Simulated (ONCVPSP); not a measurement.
PBE ONCV dataset for curium, non-relativistic all-electron reference.

Cm (Z = 96), optimised norm-conserving Vanderbilt (ONCV), made with ONCVPSP 4.0.1 (PBE, non-relativistic). Core [Xe] 4f14 5d10, reference 5f7 6s2 6p6 6d1 (charge +2). Waves: 6s: rc 2.35 bohr, ncon 4, nbas 7, qcut 5.7 1/bohr, 2 projectors, debl 0.6 Ha; 6p: rc 2.75 bohr, ncon 5, nbas 9, qcut 5.3 1/bohr, 2 projectors, debl 1.9 Ha; 6d: rc 3.90 bohr, ncon 4, nbas 7, qcut 4.9 1/bohr, 1 projector; 5f: rc 1.30 bohr, ncon 4, nbas 8, qcut 13.4 1/bohr, 2 projectors, debl 3 Ha. Local part: polynomial inside 1.20 bohr (lpopt 5, dvloc0 2 Ha). Core correction: Teter function, parameters optimised by the program.

In the s channel the program set the typed energies aside and used -1.912, 0.050 Ha. In the p channel the program set the typed energies aside and used -1.348, 0.050 Ha.

All-electron outer shells of the reference configuration (PBE, non-relativistic, ld1.x):

```json
{"shell": "6s", "level (eV)": "-52.02", "outermost node (bohr)": "0.83", "outermost maximum (bohr)": "1.43"}
{"shell": "6p", "level (eV)": "-36.69", "outermost node (bohr)": "0.86", "outermost maximum (bohr)": "1.57"}
{"shell": "5f", "level (eV)": "-27.35", "outermost node (bohr)": "0.39", "outermost maximum (bohr)": "0.87"}
{"shell": "6d", "level (eV)": "-15.32", "outermost node (bohr)": "0.97", "outermost maximum (bohr)": "2.06"}
```

(1) Estimate the cutoffs (Ha) at which the residual kinetic energy of the hardest occupied pseudo-wave falls to 1 and 0.1 mHa per electron.

(2) Does the potential have ghost states?

(3) Which valence shell sets the plane-wave cutoff?

Answers

(1) 67 Ha and 76 Ha.

(2) Ghosts flagged at negative energy: s at -257.1 eV, p at -11.7 eV; no localised positive-energy state flagged. A true bound ghost makes a file unfit for plane-wave use.

(3) 5f: 67 Ha for 1 mHa per electron, against 11 Ha for 6s.

Its largest configuration-test error is +6.0 meV (5f7 6s2 6p6 6d0). 1 of 4 tests not solved or not reliable.

Time and hardware: the ONCVPSP run behind this took 9.7 s of wall time on one thread (processor not recorded).
